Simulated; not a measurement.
The gradient vanishes at this geometry of [HfOF]+.

```xyz
3

Hf     0.0000     0.0000     0.0814
O      0.0000     0.0000     1.8316
F      0.0000     0.0000    -1.9130
```
Charge +1, spin multiplicity 1.

Task: A frequency calculation with PBE-D3(BJ)/def2-TZVP with def2 ECPs, restricted follows. What does it show?

Result: Saddle of order 2, 244i, 244i cm⁻¹. Harmonic wavenumbers (cm⁻¹): 244i, 244i, 590, 942. The lowest imaginary mode moves mainly O2, F3. Stepping along it and relaxing lowers the energy by 41.0 kcal/mol: the bonds are kept, in a shape that is bent, 104° (that point against this one: F–Hf 1.87 against 1.99 Å; sorted bond angles differing by up to 76°), and the point group is then Cs (minimum). The finite-difference Hessian keeps the D3 coordination weights fixed. Spin–orbit coupling is left out, which matters for heavy atoms.
